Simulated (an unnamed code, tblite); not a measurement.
Forces on W(CH)(OH)3 (CH4O3W) at its PBE0-D4/def2-SVP geometry. The state is a singlet with charge 0.

In the def2 sets W takes a core potential; there is no spin–orbit coupling. The xTB rows come from tblite. The restricted singlet is unstable towards broken spin symmetry in Hartree–Fock (as tested in another run); at PBE0-D4/def2-TZVP this wasn't settled.

GFN1-xTB (tblite), largest force 12.02 eV/Å:

```xyz
9
positions Å, forces eV/Å
W     0.371   -0.013   -0.001   12.017   -0.420   -0.045
C    -1.374    0.048    0.005  -10.881    0.380    0.041
H    -2.466    0.086    0.009    0.419   -0.015   -0.002
O     0.888    0.305   -1.795   -0.764   -0.188    1.148
H     0.280    0.463   -2.524    0.243    0.009   -0.093
O     0.825   -1.750    0.602   -0.724    1.125   -0.384
H     0.191   -2.429    0.851    0.240   -0.097    0.030
O     0.936    1.352    1.184   -0.795   -0.857   -0.755
H     0.348    1.937    1.670    0.245    0.062    0.060
```

GFN2-xTB (tblite), largest force 7.35 eV/Å:

```
W 7.052 -0.246 -0.027
C -7.347 0.257 0.028
H 0.386 -0.013 -0.001
O 0.015 0.056 -0.303
H -0.043 0.088 -0.461
O 0.005 -0.291 0.102
H -0.059 -0.441 0.156
O 0.024 0.233 0.200
H -0.031 0.358 0.306
```

PBE0-D4/def2-TZVP (unnamed code), largest force 0.59 eV/Å:

```
W -0.586 0.020 0.002
C -0.100 0.004 0.000
H 0.353 -0.012 -0.001
O 0.021 0.016 -0.092
H 0.090 -0.046 0.230
O 0.017 -0.088 0.031
H 0.098 0.217 -0.078
O 0.024 0.070 0.061
H 0.083 -0.181 -0.153
```

Wall times with 9 atoms in the input: PBE0-D4/def2-TZVP single point in the unnamed code, 1.7 s on 4 threads on Intel Xeon 6975P-C. The hosts were shared, and the unnamed code was a development build.
